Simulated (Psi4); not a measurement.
Cl$_{3}$OW (SMILES [O]=[W+]([Cl])([Cl])[Cl]), charge +1, singlet, geometry from GFN2-xTB (such geometries of metal compounds can be far from the true shape) (the multiplicity is a formal guess) (core potentials on W).

The Psi4 input:
```
memory 2 GB

molecule {
1 1
  W     0.15325738   -0.06661927   -0.07001962
  O     1.56062323   -0.67838551   -0.71301127
  Cl    0.54604922    0.88209802    1.78512300
  Cl   -0.70058332    1.35397061   -1.39243578
  Cl   -1.24699718   -1.62683861    0.24763876
}

set basis def2-svp

energy('mn15')
print_variables()
```

### Question
What does this run give for the nuclear repulsion energy, total energy, number of basis functions?

### Answer

* **nuclear repulsion energy**: 416.2645 Eh
* **total energy**: -1521.7622 Eh
* **number of basis functions**: 100

### Question
Roughly what does it cost on one core?

### Answer
about 17 core-seconds (a rough figure).
